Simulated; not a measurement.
Results of a calculation; reference values are marked as such.
Species: Os4+. Configuration: [Kr] 4d10 4f14 5s1.75 5p6 5d4 6d0.25 (fractional occupations, a model configuration).

Level of theory: Dirac Kohn-Sham, PBE, spin-unpolarised, spherical densities, finite nucleus; open shells fill j = l - 1/2 first; Fermi nuclear charge, rms radius 5.4126 fm (a radial shooting solver on a logarithmic mesh with Libxc functionals).

Energy parts (eV):
| part | energy |
|---|---|
| total | -470052.32 |
| kinetic | 533295.81 |
| electron-nucleus | -1174101.24 |
| Hartree | 179985.12 |
| exchange-correlation | -9232.02 |

Orbitals (lengths in bohr, moments of r in powers of bohr; <r^-3> diverges for s and p1/2; r(max) is where P^2 peaks):
[
 {"orbital": "1s1/2", "occ.": "2", "eigenvalue (eV)": "-73784.42", "<r>": "0.01774", "<r^-3>": "-", "<1/r>": "90.41", "r(max)": "0.01103"},
 {"orbital": "2s1/2", "occ.": "2", "eigenvalue (eV)": "-12881.97", "<r>": "0.07427", "<r^-3>": "-", "<1/r>": "22.09", "r(max)": "0.06360"},
 {"orbital": "2p1/2", "occ.": "2", "eigenvalue (eV)": "-12338.31", "<r>": "0.06130", "<r^-3>": "-", "<1/r>": "22.06", "r(max)": "0.04710"},
 {"orbital": "2p3/2", "occ.": "4", "eigenvalue (eV)": "-10807.15", "<r>": "0.06949", "<r^-3>": "17910", "<1/r>": "18.31", "r(max)": "0.05415"},
 {"orbital": "3s1/2", "occ.": "2", "eigenvalue (eV)": "-3034.889", "<r>": "0.1934", "<r^-3>": "-", "<1/r>": "8.111", "r(max)": "0.1790"},
 {"orbital": "3p1/2", "occ.": "2", "eigenvalue (eV)": "-2791.049", "<r>": "0.1835", "<r^-3>": "-", "<1/r>": "8.027", "r(max)": "0.1674"},
 {"orbital": "3p3/2", "occ.": "4", "eigenvalue (eV)": "-2457.136", "<r>": "0.1986", "<r^-3>": "4098", "<1/r>": "7.056", "r(max)": "0.1818"},
 {"orbital": "3d3/2", "occ.": "4", "eigenvalue (eV)": "-2047.707", "<r>": "0.1734", "<r^-3>": "711.5", "<1/r>": "6.951", "r(max)": "0.1421"},
 {"orbital": "3d5/2", "occ.": "6", "eigenvalue (eV)": "-1975.371", "<r>": "0.1781", "<r^-3>": "599.2", "<1/r>": "6.725", "r(max)": "0.1461"},
 {"orbital": "4s1/2", "occ.": "2", "eigenvalue (eV)": "-678.7205", "<r>": "0.4317", "<r^-3>": "-", "<1/r>": "3.417", "r(max)": "0.4053"},
 {"orbital": "4p1/2", "occ.": "2", "eigenvalue (eV)": "-576.2656", "<r>": "0.4357", "<r^-3>": "-", "<1/r>": "3.308", "r(max)": "0.4044"},
 {"orbital": "4p3/2", "occ.": "4", "eigenvalue (eV)": "-497.8352", "<r>": "0.4692", "<r^-3>": "963.9", "<1/r>": "2.970", "r(max)": "0.4344"},
 {"orbital": "4d3/2", "occ.": "4", "eigenvalue (eV)": "-329.4893", "<r>": "0.4823", "<r^-3>": "148.1", "<1/r>": "2.760", "r(max)": "0.4295"},
 {"orbital": "4d5/2", "occ.": "6", "eigenvalue (eV)": "-314.9571", "<r>": "0.4936", "<r^-3>": "122.0", "<1/r>": "2.681", "r(max)": "0.4389"},
 {"orbital": "5s1/2", "occ.": "1.75", "eigenvalue (eV)": "-138.8671", "<r>": "0.9988", "<r^-3>": "-", "<1/r>": "1.359", "r(max)": "0.9126"},
 {"orbital": "5p1/2", "occ.": "2", "eigenvalue (eV)": "-106.8631", "<r>": "1.083", "<r^-3>": "-", "<1/r>": "1.238", "r(max)": "0.9702"},
 {"orbital": "4f5/2", "occ.": "6", "eigenvalue (eV)": "-101.8453", "<r>": "0.5503", "<r^-3>": "23.68", "<1/r>": "2.262", "r(max)": "0.4032"},
 {"orbital": "4f7/2", "occ.": "8", "eigenvalue (eV)": "-99.0295", "<r>": "0.5582", "<r^-3>": "22.55", "<1/r>": "2.230", "r(max)": "0.4079"},
 {"orbital": "5p3/2", "occ.": "4", "eigenvalue (eV)": "-94.1397", "<r>": "1.173", "<r^-3>": "154.7", "<1/r>": "1.123", "r(max)": "1.049"},
 {"orbital": "5d3/2", "occ.": "4", "eigenvalue (eV)": "-50.5851", "<r>": "1.502", "<r^-3>": "14.99", "<1/r>": "0.8595", "r(max)": "1.270"},
 {"orbital": "5d5/2", "occ.": "0", "eigenvalue (eV)": "-49.1420", "<r>": "1.539", "<r^-3>": "12.23", "<1/r>": "0.8362", "r(max)": "1.302"},
 {"orbital": "6d3/2", "occ.": "0.25", "eigenvalue (eV)": "-21.0014", "<r>": "3.681", "<r^-3>": "2.934", "<1/r>": "0.3523", "r(max)": "3.455"},
 {"orbital": "6d5/2", "occ.": "0", "eigenvalue (eV)": "-20.7143", "<r>": "3.734", "<r^-3>": "2.470", "<1/r>": "0.3475", "r(max)": "3.514"}
]

The highest occupied level is 6d3/2 at -21.001 eV. The configuration is held as typed, so some empty levels lie below it. The density falls to 0.001 e/bohr^3 at r = 3.44 bohr.

Time and hardware: the run behind this took 0.15 s of wall time on one thread (processor not recorded).
